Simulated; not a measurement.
Reactions of C₆H₁₀, SMILES `C#CCCCC`.

Isolated molecules relaxed with PBE0-D4/def2-TZVP; ΔE leaves out vibrations. CBS: MP2 limit from def2 TZ/QZ plus the TZ coupled-cluster correction, frozen cores. This one scheme is used for every species. Functionals use def2-TZVPP. For Ge outer-core shells are correlated without core-valence functions, which leaves a few kJ/mol of doubt a bond. Scalar relativity is left out up to krypton. Each species was taken in one conformer, which may not be the lowest.

```
                                              reaction  ωB97M-V (kJ/mol)  CCSD(T)/CBS(def2) (kJ/mol)
                       `C#CCCCC` + H₂ → `C#CCCC` + CH₄               -69                         -67
               `C#CCCCC` + `CCCC` → `C#CCCCCCCC` + CH₄                -5                          -6
                              `C#CCCCC` → `C1CC1C1CC1`                -6                          11
`C#CCCCC` + `[OH][Ge][SH]` → `C[S][Ge][OH]` + `C#CCCC`                15                          13
```

Largest T1 diagnostic: 0.015, for `[OH][Ge][SH]`.

Wall times of runs on species here: PBE0-D4/def2-TZVP vibrational analysis (7 runs), 0.15 s to 3.1 min each. They ran on 2 to 4 threads of AMD EPYC 7R13 or Arm Neoverse V1 (where recorded), plus one NVIDIA H100 GPU for 2 of the runs. Some shared hosts and GPUs; development build.
